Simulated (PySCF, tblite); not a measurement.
Species: C7H10F2.
SMILES with atom numbers: `[F:1][C@@H:2]1[CH2:3][CH2:4][C:5]2([CH2:6][CH2:7]2)[C@H:8]1[F:9]` (hydrogens: H10 on C2; H11, H12 on C3; H13, H14 on C4; H15, H16 on C6; H17, H18 on C7; H19 on C8)

Jobs on this species (19 atoms, 70 electrons) with PySCF (density fitting) and tblite. Hardware of each: Arm Neoverse N1, one thread, on a shared host. Times come from a shared host and carry two figures at best.

| level and settings | work | basis functions | SCF cycles | wall time |
| --- | --- | --- | --- | --- |
| GFN2-xTB | Hessian by finite differences | – | – | – |
| PBE0/pcSseg-1 | shieldings, ring-centre shieldings, charges and field gradients, density and orbital grids written | 203 | ? | ? |
| GFN2-xTB | L-BFGS relaxation | – | – | – |

Question: Fill in the missing figures.

Answer: 
- PBE0/pcSseg-1; shieldings, ring-centre shieldings, charges and field gradients, density and orbital grids written: 74 s, 13 SCF cycles
